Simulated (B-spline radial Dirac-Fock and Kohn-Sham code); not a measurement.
# Photoabsorption cross section of Bh by shell

System: neutral bohrium, configuration [Rn] 5f14 6d5 7s2 (predicted ground configuration).

Input of the calculation (task.json; shells as n, l, electrons):

```json
{"items": [{
  "Z": 107,
  "q": 0,
  "cfg": [[1, 0, 2], [2, 0, 2], [2, 1, 6], [3, 0, 2], [3, 1, 6], [3, 2, 10], [4, 0, 2], [4, 1, 6], [4, 2, 10], [4, 3, 14], [5, 0, 2], [5, 1, 6], [5, 2, 10], [5, 3, 14], [6, 0, 2], [6, 1, 6], [6, 2, 5], [7, 0, 2]],
  "A": 270,
  "rrms": 5.9733,
  "do": ["binding", "quiet", "photo"],
  "hv": [25.8, 109.0, 231.0, 262.0, 298.0, 304.0, 369.0, 372.0, 537.0, 887.0, 907.0, 1160.0, 1340.0, 1790.0, 1940.0, 2280.0, 2300.0, 2840.0, 5130.0, 7950.0, 8710.0, 10800.0, 71700.0, 73400.0]
}]}
```

Command: `python xray_run.py task.json out`

The computed values come from a radial atomic solver: Dirac-Hartree-Slater photoionisation with all multipoles and Dirac-Fock thresholds.

Computed thresholds (eV): K 168842.0, L1 33783.9, L2 32738.6, L3 24456.0, M1 9013.9, M2 8529.9, M3 6534.4, M4 5799.3, M5 5442.5, N1 2543.5, N2 2313.5, N3 1751.5, N4 1395.7, N5 1300.6, N6 831.5, N7 804.8, O1 637.7, O2 537.2, O3 385.4, O4 237.9, O5 215.5, O6 43.69, O7 39.69, P1 108.1, P2 72.89, P3 44.34, P4 8.02, P5 6.61, Q1 8.71.

```tsv
photon energy (eV)	total (b)	K (%)	L (%)	M (%)	N (%)	O (%)	P (%)	Q (%)
25.8	2.404e+07	–	–	–	–	–	97.5	2.5
109	2.361e+07	–	–	–	–	91.7	8.2	0.1
231	2.230e+06	–	–	–	–	86.2	13.5	0.3
262	1.456e+06	–	–	–	–	83.8	15.9	0.3
298	845100	–	–	–	–	78.2	21.3	0.5
304	797900	–	–	–	–	77.8	21.8	0.5
369	717100	–	–	–	–	82.2	17.5	0.4
372	721500	–	–	–	–	82.5	17.1	0.4
537	1.083e+06	–	–	–	–	93.1	6.8	0.1
887	1.893e+06	–	–	–	56.5	41.4	2.0	0.0
907	2.903e+06	–	–	–	72.4	26.3	1.3	0.0
1160	3.087e+06	–	–	–	81.3	17.9	0.9	0.0
1340	2.579e+06	–	–	–	82.0	17.1	0.9	0.0
1790	1.705e+06	–	–	–	83.4	15.7	0.9	0.0
1940	1.445e+06	–	–	–	83.1	15.9	0.9	0.0
2280	1.023e+06	–	–	–	82.5	16.5	1.0	0.0
2300	1.004e+06	–	–	–	82.5	16.5	1.0	0.0
2840	648000	–	–	–	82.3	16.6	1.1	0.0
5130	164700	–	–	–	80.4	18.1	1.5	0.0
7950	194400	–	–	70.6	23.3	5.5	0.6	0.0
8710	162300	–	–	71.9	22.2	5.3	0.6	0.0
10800	99010	–	–	73.0	21.2	5.2	0.6	0.0
71700	2987	–	74.0	18.8	5.4	1.5	0.3	0.0
73400	2812	–	74.1	18.8	5.4	1.5	0.3	0.0
```

Run: 3.5 s of CPU time on 1 thread of Intel(R) Xeon(R) 6975P-C (shared host), peak memory 0.48 GiB.
